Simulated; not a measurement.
The numbers below are computed, except where a source is named.
The californium ion Cf+, 97 electrons, occupied as [Rn] 5f10 7s1.

Code: a radial shooting solver on a logarithmic mesh with Libxc functionals. Model: Dirac Kohn-Sham, LDA (Slater exchange, Perdew-Wang correlation), spin-unpolarised, spherical densities, point nucleus; open shells are shared between the two j in proportion to 2j + 1; speed of light set to 205.554 atomic units (1.5 times the physical value, a model run).

Energy parts (hartree):
| part | energy |
|---|---|
| total | -31022.9895 |
| kinetic | 33744.3789 |
| electron-nucleus | -76108.2403 |
| Hartree | 11831.2792 |
| exchange-correlation | -490.4072 |

Orbitals (lengths in bohr, moments of r in powers of bohr; r(90%) holds 90 % of the orbital's charge):
[
 {"orbital": "1s1/2", "occ.": "2", "eigenvalue (hartree)": "-4486.416", "r(90%)": "0.0257", "<r^2>": "0.0002752", "<r>": "0.01420", "small-component weight": "5.97e-02"},
 {"orbital": "2s1/2", "occ.": "2", "eigenvalue (hartree)": "-815.2455", "r(90%)": "0.0915", "<r^2>": "0.004121", "<r>": "0.05893", "small-component weight": "1.38e-02"},
 {"orbital": "2p1/2", "occ.": "2", "eigenvalue (hartree)": "-789.6104", "r(90%)": "0.0803", "<r^2>": "0.002938", "<r>": "0.04880", "small-component weight": "1.39e-02"},
 {"orbital": "2p3/2", "occ.": "4", "eigenvalue (hartree)": "-721.7227", "r(90%)": "0.0862", "<r^2>": "0.003446", "<r>": "0.05329", "small-component weight": "1.29e-02"},
 {"orbital": "3s1/2", "occ.": "2", "eigenvalue (hartree)": "-210.0104", "r(90%)": "0.218", "<r^2>": "0.02538", "<r>": "0.1489", "small-component weight": "4.82e-03"},
 {"orbital": "3p1/2", "occ.": "2", "eigenvalue (hartree)": "-197.6640", "r(90%)": "0.210", "<r^2>": "0.02292", "<r>": "0.1404", "small-component weight": "4.81e-03"},
 {"orbital": "3p3/2", "occ.": "4", "eigenvalue (hartree)": "-181.9549", "r(90%)": "0.221", "<r^2>": "0.02546", "<r>": "0.1483", "small-component weight": "4.51e-03"},
 {"orbital": "3d3/2", "occ.": "4", "eigenvalue (hartree)": "-160.3860", "r(90%)": "0.197", "<r^2>": "0.01905", "<r>": "0.1278", "small-component weight": "4.48e-03"},
 {"orbital": "3d5/2", "occ.": "6", "eigenvalue (hartree)": "-156.5370", "r(90%)": "0.201", "<r^2>": "0.01976", "<r>": "0.1303", "small-component weight": "4.39e-03"},
 {"orbital": "4s1/2", "occ.": "2", "eigenvalue (hartree)": "-55.02703", "r(90%)": "0.452", "<r^2>": "0.1134", "<r>": "0.3172", "small-component weight": "1.78e-03"},
 {"orbital": "4p1/2", "occ.": "2", "eigenvalue (hartree)": "-49.25579", "r(90%)": "0.454", "<r^2>": "0.1127", "<r>": "0.3151", "small-component weight": "1.74e-03"},
 {"orbital": "4p3/2", "occ.": "4", "eigenvalue (hartree)": "-45.05724", "r(90%)": "0.475", "<r^2>": "0.1236", "<r>": "0.3302", "small-component weight": "1.62e-03"},
 {"orbital": "4d3/2", "occ.": "4", "eigenvalue (hartree)": "-34.94209", "r(90%)": "0.478", "<r^2>": "0.1207", "<r>": "0.3241", "small-component weight": "1.54e-03"},
 {"orbital": "4d5/2", "occ.": "6", "eigenvalue (hartree)": "-33.99487", "r(90%)": "0.484", "<r^2>": "0.1242", "<r>": "0.3289", "small-component weight": "1.50e-03"},
 {"orbital": "4f5/2", "occ.": "6", "eigenvalue (hartree)": "-20.21007", "r(90%)": "0.478", "<r^2>": "0.1129", "<r>": "0.3117", "small-component weight": "1.36e-03"},
 {"orbital": "4f7/2", "occ.": "8", "eigenvalue (hartree)": "-19.93354", "r(90%)": "0.482", "<r^2>": "0.1145", "<r>": "0.3140", "small-component weight": "1.34e-03"},
 {"orbital": "5s1/2", "occ.": "2", "eigenvalue (hartree)": "-12.33352", "r(90%)": "0.908", "<r^2>": "0.4640", "<r>": "0.6443", "small-component weight": "6.05e-04"},
 {"orbital": "5p1/2", "occ.": "2", "eigenvalue (hartree)": "-9.99466", "r(90%)": "0.947", "<r^2>": "0.4992", "<r>": "0.6669", "small-component weight": "5.63e-04"},
 {"orbital": "5p3/2", "occ.": "4", "eigenvalue (hartree)": "-8.92638", "r(90%)": "0.994", "<r^2>": "0.5490", "<r>": "0.6994", "small-component weight": "5.20e-04"},
 {"orbital": "5d3/2", "occ.": "4", "eigenvalue (hartree)": "-5.08283", "r(90%)": "1.11", "<r^2>": "0.6687", "<r>": "0.7674", "small-component weight": "4.28e-04"},
 {"orbital": "5d5/2", "occ.": "6", "eigenvalue (hartree)": "-4.88142", "r(90%)": "1.13", "<r^2>": "0.6901", "<r>": "0.7795", "small-component weight": "4.16e-04"},
 {"orbital": "6s1/2", "occ.": "2", "eigenvalue (hartree)": "-1.84412", "r(90%)": "2.08", "<r^2>": "2.370", "<r>": "1.455", "small-component weight": "1.34e-04"},
 {"orbital": "6p1/2", "occ.": "2", "eigenvalue (hartree)": "-1.19311", "r(90%)": "2.38", "<r^2>": "3.046", "<r>": "1.643", "small-component weight": "1.04e-04"},
 {"orbital": "6p3/2", "occ.": "4", "eigenvalue (hartree)": "-1.03783", "r(90%)": "2.55", "<r^2>": "3.480", "<r>": "1.755", "small-component weight": "9.04e-05"},
 {"orbital": "5f5/2", "occ.": "4.28571", "eigenvalue (hartree)": "-0.56039", "r(90%)": "1.79", "<r^2>": "1.535", "<r>": "1.118", "small-component weight": "2.20e-04"},
 {"orbital": "5f7/2", "occ.": "5.71429", "eigenvalue (hartree)": "-0.53069", "r(90%)": "1.82", "<r^2>": "1.587", "<r>": "1.135", "small-component weight": "2.15e-04"},
 {"orbital": "7s1/2", "occ.": "1", "eigenvalue (hartree)": "-0.31349", "r(90%)": "5.68", "<r^2>": "17.32", "<r>": "3.934", "small-component weight": "1.71e-05"}
]

The highest occupied level is 7s1/2 at -8.530 eV. The density falls to 0.001 e/bohr^3 at r = 4.54 bohr.

Timing: the calculation behind this needed 0.28 s on one thread (processor not recorded).
